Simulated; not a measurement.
Species: the arsenic ion As3+. Configuration: [Ar] 3d10 4s1.5 4p0.5 (fractional occupations, a model configuration).

Method: scalar-relativistic Kohn-Sham, PBE, spin-polarised, spherical densities, finite nucleus; open shells are filled with parallel spins first; Fermi nuclear charge, rms radius 4.0968 fm; computed with a radial shooting solver on a logarithmic mesh with Libxc functionals.

Energy parts (eV):
part                       energy
total                  -61459.065
kinetic                 62644.355
electron-nucleus      -147094.574
Hartree                 25241.552
exchange-correlation    -2250.398

Orbitals (lengths in bohr, moments of r in powers of bohr; <r^-3> diverges for s and p1/2; r(max) is where P^2 peaks):
orbital  occ.  eigenvalue (eV)   r(max)       <r^4>  <r^-3>
1s up       1        -11755.31  0.02974  0.00001999       -
1s down     1        -11755.23  0.02974  0.00001999       -
2s up       1        -1522.138   0.1701    0.004070       -
2s down     1        -1522.101   0.1701    0.004069       -
2p up       3        -1339.118   0.1363    0.002972    1107
2p down     3        -1339.063   0.1363    0.002972    1107
3s up       1        -225.5439   0.5216      0.2726       -
3s down     1        -225.4295   0.5216      0.2716       -
3p up       3        -168.9124   0.5209      0.3434   153.3
3p down     3        -168.7761   0.5209      0.3411   153.5
3d up       5         -75.7670   0.4767      0.7357   17.02
3d down     5         -75.5449   0.4764      0.7134   17.10
4s up       1         -45.5351    1.533       17.63       -
4s down   0.5         -44.1071    1.526       17.83       -
4p up     0.5         -33.9030    1.746       32.00   14.75
4p down     0         -32.4932    1.745       33.09   14.65

The highest occupied level is 4p up at -33.903 eV. The spin density at the nucleus is 14.66 e/bohr^3 (1s 0.03, 2s 0.07, 3s -0.08, 4s 14.64). The electron density at the nucleus is 3.6e+04 e/bohr^3 (large components only). Spin moment in Bohr magnetons: 1. The density falls to 0.001 e/bohr^3 at r = 3.23 bohr. Summed over all electrons, <r^2> = 16.90 bohr^2, which gives a Langevin (diamagnetic) susceptibility term of -13.4 x 10^-6 cm^3/mol.

The run behind this took 0.17 s of wall time on one thread (processor not recorded).
